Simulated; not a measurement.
Task: The mean radii <r> (bohr) of the occupied orbitals of an atom or ion are listed with their occupations. Method: Dirac Kohn-Sham, LDA (Slater exchange, Perdew-Wang correlation), spin-unpolarised, spherical densities, finite nucleus; Fermi nuclear charge, rms radius of each element as measured or else 0.836 A^(1/3) + 0.57 fm; computed with a radial shooting solver on a logarithmic mesh with Libxc functionals.

orbital     occ.      <r>
1s1/2          2  0.01303
2s1/2          2  0.05383
2p1/2          2  0.04334
2p3/2          4  0.05399
3s1/2          2   0.1403
3p1/2          2   0.1315
3p3/2          4   0.1506
3d3/2          4   0.1295
3d5/2          6   0.1351
4s1/2          2   0.3041
4p1/2          2   0.3016
4p3/2          4   0.3390
4d3/2          4   0.3343
4d5/2          6   0.3453
4f5/2          6   0.3314
4f7/2          8   0.3367
5s1/2          2   0.6265
5p1/2          2   0.6486
5p3/2          4   0.7285
5d3/2          4   0.8070
5d5/2          6   0.8348
6s1/2          2    1.365
6p1/2    1.66667    1.509
6p3/2    3.33333    1.730
5f5/2    2.57143    1.213
5f7/2    3.42857    1.243
6d3/2        0.4    2.332
6d5/2        0.6    2.418

Name the element and its charge. Open shells, if any, are shared by 2j + 1.

Result: Z = 95, americium, charge +3: Am3+ in [Hg] 5f6 6p5 6d1. The 1s radius gives Z: for a bare nucleus <r> = (2 gamma + 1)/(2Z) with gamma = sqrt(1 - (Z/c)^2), 0.01285 bohr for Z = 95, and screening makes it slightly larger (0.01303 here). The occupations add up to 92, and the charge is Z minus that.

Run time: the run behind this needed 0.21 s (wall time) on one thread (processor not recorded).
